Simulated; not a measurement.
Consider the formal exchange of groups at a B–N bond: `NB(F)[SiH3]` + `C#CC[SiH3]` → `FB([SiH3])C[SiH3]` + `C#CN`.

Isolated molecules relaxed with PBE0-D4/def2-TZVP; ΔE leaves out vibrations. CCSD(T)/CBS is the MP2 limit (def2-TZVPP, def2-QZVPP) plus CCSD(T) − MP2 in def2-TZVPP, frozen cores. This one scheme is used for every species. DFT in def2-TZVPP. One conformer a species, not always the lowest.

Task: Is it downhill or uphill in electronic energy at CCSD(T)/CBS, and by how much? (Best estimate.)

Result: the program gave: Uphill: ΔE = +151.8 kJ/mol.

Task: What do these levels give: B97M-V, r2SCAN0-D4, BHLYP-D4, CAM-B3LYP-D4, ωB97X-V, PBE-QIDH, r2SCANh, r2SCAN0, BHLYP, CAM-B3LYP, HF/def2-SVP, MP2/def2-QZVPP? (An estimate is asked.)

Result: the program gave: B97M-V 143.7, r2SCAN0-D4 145.1, BHLYP-D4 149.3, CAM-B3LYP-D4 148.6, ωB97X-V 144.3, PBE-QIDH 148.3, r2SCANh 145.0, r2SCAN0 145.9, BHLYP 152.5, CAM-B3LYP 150.8, HF/def2-SVP 152.6, MP2/def2-QZVPP 155.8 kJ/mol.

Largest T1 diagnostic among the species: 0.013.

The D4 term adds −3.1 kJ/mol with B3LYP and −1.9 kJ/mol with PBE0; it sums over pairs of atoms, weighted by their polarisabilities, and B3LYP, whose exchange is more repulsive, gets the larger term. Leaving LDA and LC-ωPBE aside and taking each functional with its dispersion term where it has one, the values, not all of them listed here, spread over 15.0 kJ/mol, from revPBE-D4 to B2PLYP.

B3LYP here is the variant with VWN-RPA as its local correlation; programs differ in this.

Wall-clock times of runs on species here (6 to 13 atoms): revPBE-D4/def2-TZVPP single point (4 runs), 0.5 to 2.7 s each on 2 to 4 threads; CCSD(T)/def2-SVP single point (4 runs), 0.4 to 7.5 s each on 2 to 4 threads; B97M-V/def2-TZVPP single point (4 runs), 1.4 to 14 s each on 2 to 4 threads; CCSD(T)/def2-QZVPP single point, 2.9 min on 2 threads. They ran on various AMD EPYC and Arm Neoverse processors (where recorded). Some hosts were shared with other jobs. The program was a development build.
